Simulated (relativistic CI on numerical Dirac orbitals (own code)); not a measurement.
# Electric-dipole transitions in Hs XXXVIII

These numbers are calculated, not measured: Dirac-Coulomb-Breit CI, KLI orbitals optimised for each configuration, QED by a radiative potential, unscaled Slater integrals (own radial code, finite nucleus).

CI space (outside the closed core [Kr] 4d10 4f14): 5s2.5p6.5d3, 5s2.5p6.5d2.5f, 5s2.5p5.5d4, 5s2.5p6.5d2.5g, 5s2.5p6.5d2.6s, 5s.5p6.5d4, 5s2.5p6.5d.5f.6s, 5s2.5p6.5d2.6p, 5s.5p6.5d3.5f, 5s2.5p6.5d.5f.5g, 5s2.5p6.5d.5f2, 5s2.5p6.5f3, 5s2.5p6.5f2.5g, 5s2.5p6.5f2.6s, 5s2.5p6.5f2.6p, 5s2.5p6.5d.5g2, 5s2.5p6.5f.5g2, 5s2.5p6.5g3, 5s2.5p6.5g2.6s, 5s2.5p6.5g2.6p, 5s2.5p6.5d.6s2, 5s2.5p6.5f.6s2, 5s2.5p6.5g.6s2, 5s2.5p6.6s2.6p, 5p6.5d5, 5p5.5d6, 5s2.5p6.5d.5f.6p, 5s2.5p6.5f.5g.6p, 5s2.5p6.5f.6s.6p, 5s2.5p6.5f.6p2. Double excitations out of closed p, d and f shells are left out; levels of such configurations are missing from the list, as are those of other unlisted configurations, and high levels can miss mixing partners. These lack a partner that the ground configuration has and come out too high: 5s.5p6.5d3.5f.

```
λ vac (Å)                     Lower                          Upper   A (s⁻¹)  log gf  S velocity/length
   49.836    5s2.5p6.5d3 2G_7/2 [5]   5s2.5p6.5d2.5f 2G°_9/2 [178]  1.75e+12    0.81               0.76
   50.019    5s2.5p6.5d3 2D_3/2 [1]   5s2.5p6.5d2.5f 2F°_5/2 [104]  6.03e+12    1.13               0.76
   50.295    5s2.5p6.5d3 4F_5/2 [2]   5s2.5p6.5d2.5f 4G°_7/2 [165]  2.58e+12    0.89               0.75
   50.323    5s2.5p6.5d3 4P_3/2 [3]   5s2.5p6.5d2.5f 2D°_5/2 [169]  1.46e+12    0.52               0.76
   50.330    5s2.5p6.5d3 2H_9/2 [6]  5s2.5p6.5d2.5f 2I°_11/2 [173]  5.25e+12    1.38               0.75
   50.441    5s2.5p6.5d3 4F_5/2 [2]   5s2.5p6.5d2.5f 4F°_5/2 [161]  2.01e+12    0.66               0.77
   50.629    5s2.5p6.5d3 4P_3/2 [3]   5s2.5p6.5d2.5f 4F°_3/2 [164]  3.06e+12    0.67               0.78
   50.645    5s2.5p6.5d3 2D_3/2 [1]    5s2.5p6.5d2.5f 2D°_3/2 [97]  3.04e+12    0.67               0.80
   50.728    5s2.5p6.5d3 2G_7/2 [5]   5s2.5p6.5d2.5f 2H°_9/2 [167]  3.09e+12    1.08               0.74
   51.025    5s2.5p6.5d3 2G_7/2 [5]   5s2.5p6.5d2.5f 4G°_7/2 [165]  2.24e+12    0.84               0.76
   51.397    5s2.5p6.5d3 2D_3/2 [1]    5s2.5p6.5d2.5f 4D°_3/2 [93]  1.48e+12    0.37               0.78
   51.635    5s2.5p6.5d3 4F_7/2 [8]   5s2.5p6.5d2.5f 2F°_7/2 [200]  1.83e+12    0.77               0.76
   51.653    5s2.5p6.5d3 4F_7/2 [8]   5s2.5p6.5d2.5f 4G°_9/2 [199]  2.53e+12    1.00               0.74
   52.048    5s2.5p6.5d3 4F_9/2 [9]   5s2.5p6.5d2.5f 4G°_9/2 [199]  2.01e+12    0.91               0.74
   52.171    5s2.5p6.5d3 2D_5/2 [7]   5s2.5p6.5d2.5f 4D°_7/2 [170]  1.21e+12    0.60               0.79
   52.887    5s2.5p6.5d3 4F_5/2 [2]   5s2.5p6.5d2.5f 2G°_7/2 [139]  9.37e+11    0.50               0.76
   53.436    5s2.5p6.5d3 2H_9/2 [6]   5s2.5p6.5d2.5f 2G°_9/2 [144]  1.74e+12    0.87               0.75
   58.822  5s2.5p6.5d3 2H_11/2 [13]  5s2.5p6.5d2.5f 2H°_11/2 [168]  1.33e+12    0.92               0.70
   59.278    5s2.5p6.5d3 4F_9/2 [9]   5s2.5p6.5d2.5f 4D°_7/2 [156]  1.19e+12    0.70               0.70
   59.915    5s2.5p6.5d3 2H_9/2 [6]       5s2.5p5.5d4 2F°_7/2 [91]  8.57e+11    0.57               0.67
```

Terms are leading LS components. Brackets give the number of a level in order of energy, since labels repeat. The list gives strong lines, with weight on those to low levels, among the lowest 200 of 2680 levels, so that lines to higher ones, which can be the strongest, are missing. Levels whose partners in the same complex of configurations lie outside the list can be far off, and so can their lines. Rates are taken at the computed energies, electric ones in the length gauge. A velocity-to-length ratio far from 1 marks an uncertain rate.

At this charge energies of transitions that change n are usually good to better than 1 %, and those within a shell (Δn = 0) to a few per cent. Terms inside the open d or f shell come out 10 to 20 % too wide with unscaled integrals.

LS names give the leading component of a level, which can be under half, so a name can repeat, a term be missing and a line seem to break the LS rules.

Time and hardware: the run behind this took 3.7 s of wall time on one thread of Intel Xeon Platinum 8375C (Ice Lake). The host was shared, so the time is rough.
